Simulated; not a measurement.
Results of a calculation; reference values are marked as such.
Pb+, 81 electrons, occupied as [Hg] 6p0.5 7s0.5 (fractional occupations, a model configuration). Code: a radial shooting solver on a logarithmic mesh with Libxc functionals. Model: Dirac Kohn-Sham, exchange-only B88, spin-unpolarised, spherical densities, finite nucleus; open shells are shared between the two j in proportion to 2j + 1; Fermi nuclear charge, rms radius 5.5012 fm.

X-ray form factor f0, the Fourier transform of the density (f0(0) = 81):

| sin(theta)/lambda (1/angstrom) | f0 (electrons) |
|---|---|
| 0.05 | 79.802 |
| 0.1 | 77.037 |
| 0.15 | 73.524 |
| 0.2 | 69.601 |
| 0.25 | 65.596 |
| 0.3 | 61.735 |
| 0.4 | 54.786 |
| 0.5 | 48.942 |
| 0.6 | 44.052 |
| 0.8 | 36.300 |
| 1 | 30.234 |
| 1.25 | 24.307 |
| 1.5 | 20.062 |
| 2 | 15.332 |

The run behind this took 0.24 s of wall time on one thread of Arm Neoverse N1. The host was shared, so the time is rough.
